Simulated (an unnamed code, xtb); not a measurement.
## CH4FNSi+: which of two isomers lies lower

Structure a: the doublet with the links of `C=[NH+][SiH]F`. Structure b: the doublet with the links of `[NH2+]=C[SiH]F`. Both are isolated ions in the gas phase, relaxed with PBE0-D3(BJ)/pcseg-1; the shapes shown needn't be the lowest conformers.

a (Å):

```xyz
8

C    -0.4305    0.7558   -0.0747
F     1.7941    3.1062    2.0159
N     0.2824    1.2600    0.8605
Si    0.2708    3.0093    1.5206
H    -1.1138    1.3929   -0.6418
H    -0.3638   -0.3075   -0.3158
H     0.9092    0.6108    1.3517
H    -0.0393    3.8464    0.3317
```

b (Å):

```xyz
8

C    -1.1147    0.6310   -1.5995
F     0.7552    0.1110    0.4772
N    -0.2123    0.8616   -2.5261
Si   -0.7938    0.3157    0.1426
H    -2.1571    0.7543   -1.9071
H    -0.4797    1.1369   -3.4690
H     0.7869    0.7696   -2.3523
H    -1.7861   -0.2691    1.0564
```

Quicker runs give these differences E(b) − E(a): GFN2-xTB +1.2 kcal/mol; HF/STO-3G +6.9 kcal/mol (at GFN2-xTB geometries); r2SCAN-D4/def2-SVP −7.8 kcal/mol (at GFN2-xTB geometries).

Q: Estimate which is lower in electronic energy at CCSD(T)/def2-SVP + ΔMP2/def2-TZVPP, and by roughly how much.

A: The CCSD(T)/def2-SVP + ΔMP2/def2-TZVPP calculation puts structure a lower, by 6.5 kcal/mol.

The same difference at several levels:

```
                             level             geometry  E(b) − E(a) (kcal/mol)  departure from the last row (kcal/mol)  job, with rough time for the two
                          GFN2-xTB             GFN2-xTB                      +1.2                                    −5.3                      optimisation
                         HF/STO-3G             GFN2-xTB                      +6.9                                    +0.5              single point, 0.24 s
                r2SCAN-D4/def2-SVP             GFN2-xTB                      −7.8                                   −14.3                 single point, 2 s
               PBE0-D3(BJ)/pcseg-1  PBE0-D3(BJ)/pcseg-1                      +1.7                                    −4.8                optimisation, 56 s
                       HF/def2-SVP  PBE0-D3(BJ)/pcseg-1                     +13.0                                    +6.6           part of the CCSD(T) run
                      MP2/def2-SVP  PBE0-D3(BJ)/pcseg-1                      +7.7                                    +1.2           part of the CCSD(T) run
                  CCSD(T)/def2-SVP  PBE0-D3(BJ)/pcseg-1                      +7.4                                    +0.9                      single point
CCSD(T)/def2-SVP + ΔMP2/def2-TZVPP  PBE0-D3(BJ)/pcseg-1                      +6.5                                                        single point, 16 s
```

As drawn, b has 1 C–Si, 1 N–H in place of 1 N–Si, 1 C–H.

r2SCAN-D4/def2-SVP puts the two in the other order. The largest departure from CCSD(T)/def2-SVP + ΔMP2/def2-TZVPP is that of r2SCAN-D4/def2-SVP, 14.3 kcal/mol. The last row adds to CCSD(T) the change of the MP2 difference between the two basis sets, here −0.9 kcal/mol.

With harmonic frequencies from PBE0-D3(BJ)/pcseg-1 (ideal gas, rigid rotor, one conformer each, 298.15 K, 1 atm): on the last row, ΔE + ΔZPE = +6.2 kcal/mol. A mode under 50 cm⁻¹ makes harmonic enthalpies and free energies unreliable, so none is given.

Open shells are spin-unrestricted, with notable spin contamination under HF/STO-3G. The correlated steps freeze 8 core orbitals. Run with the unnamed code, xtb 6.7.1; the last row on 2 threads of Intel(R) Xeon(R) 6975P-C (Granite Rapids) on a shared host.
